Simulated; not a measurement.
Reactions of CH₇Cl₂GeNSi (`C[N]([SiH2]Cl)[GeH2][Cl]`).

Program: an electronic-structure code. Geometries: PBE0-D4/def2-TZVP. ΔE: electronic, gas phase. CCSD(T)/CBS adds triple-zeta CCSD(T) − MP2 to the extrapolated MP2 energy (def2 sets, frozen cores). This one scheme is used for every species. DFT in def2-TZVPP. For Ge outer-core shells are correlated without core-valence functions, which leaves a few kJ/mol of doubt a bond. Scalar relativity is left out up to krypton. One conformer a species, not always the lowest.

```
                                                                                           reaction  CCSD(T)/CBS(def2) (eV)
                   `C[N]([SiH2]Cl)[GeH2][Cl]` + `N[SiH2]N` → `N[SiH2]N[SiH2]Cl` + `C[NH][GeH2][Cl]`                   -0.04
                    `C[N]([SiH2]Cl)[GeH2][Cl]` + `O[SiH2]F` → `F[SiH2][O][GeH2][Cl]` + `CN[SiH2]Cl`                   -0.24
     `C[N]([SiH2]Cl)[GeH2][Cl]` + `S[Si](Cl)(Cl)Cl` → `Cl[SiH2]S[Si](Cl)(Cl)Cl` + `C[NH][GeH2][Cl]`                       ?
`C[N]([SiH2]Cl)[GeH2][Cl]` + `[CH3][Al]([F])[SH]` → `C[S][Al]([CH3])[F]` + `Cl[SiH2][NH][GeH2][Cl]`                       ?
           `C[N]([SiH2]Cl)[GeH2][Cl]` + `O[SiH](Cl)Cl` → `Cl[SiH2]O[SiH](Cl)Cl` + `C[NH][GeH2][Cl]`                   -0.47
                   `C[N]([SiH2]Cl)[GeH2][Cl]` + `NC[SiH3]` → `[SiH3]CN[SiH2]Cl` + `C[NH][GeH2][Cl]`                       ?
              `C[N]([SiH2]Cl)[GeH2][Cl]` + `[NH2][AlH2]` → `[AlH2][NH][SiH2]Cl` + `C[NH][GeH2][Cl]`                    0.00
         `C[N]([SiH2]Cl)[GeH2][Cl]` + `N[SiH2][SiH3]` → `CN[SiH2][SiH3]` + `Cl[SiH2][NH][GeH2][Cl]`                    0.04
                                 `C[N]([SiH2]Cl)[GeH2][Cl]` + H–F → `F[SiH2]Cl` + `C[NH][GeH2][Cl]`                   -0.68
                               `C[N]([SiH2]Cl)[GeH2][Cl]` + CH₃OH → `C[O][GeH2][Cl]` + `CN[SiH2]Cl`                   -0.02
```

Fill in the missing values. (Estimate.)

Computed: `C[N]([SiH2]Cl)[GeH2][Cl]` + `S[Si](Cl)(Cl)Cl` → `Cl[SiH2]S[Si](Cl)(Cl)Cl` + `C[NH][GeH2][Cl]`: +0.05 eV; `C[N]([SiH2]Cl)[GeH2][Cl]` + `[CH3][Al]([F])[SH]` → `C[S][Al]([CH3])[F]` + `Cl[SiH2][NH][GeH2][Cl]`: -0.15 eV; `C[N]([SiH2]Cl)[GeH2][Cl]` + `NC[SiH3]` → `[SiH3]CN[SiH2]Cl` + `C[NH][GeH2][Cl]`: +0.04 eV.

Largest T1 diagnostic: 0.012, for `CN[SiH2][SiH3]`.

Wall times of runs on species here (2 to 13 atoms): PBE0-D4/def2-TZVPP single point (24 runs), 0.15 to 8.5 s each on 2 to 4 threads, plus one NVIDIA H100 GPU for 4 of the runs; PBE0-D4/def2-TZVP relaxation (24 runs), 0.76 s to 3 min each on 2 to 4 threads, plus one NVIDIA H100 GPU for 4 of the runs; CCSD(T)/def2-TZVPP single point (24 runs), 0.25 s to 5.9 min each on 2 to 4 threads, plus one NVIDIA H100 GPU for 7 of the runs; PBE0-D4/def2-TZVP vibrational analysis (16 runs), 1.2 s to 2.7 min each on 2 to 4 threads. They ran on various AMD EPYC, Arm Neoverse and Intel Xeon processors (where recorded). Some hosts and some GPUs were shared, so the times are rough. The program was a development build.
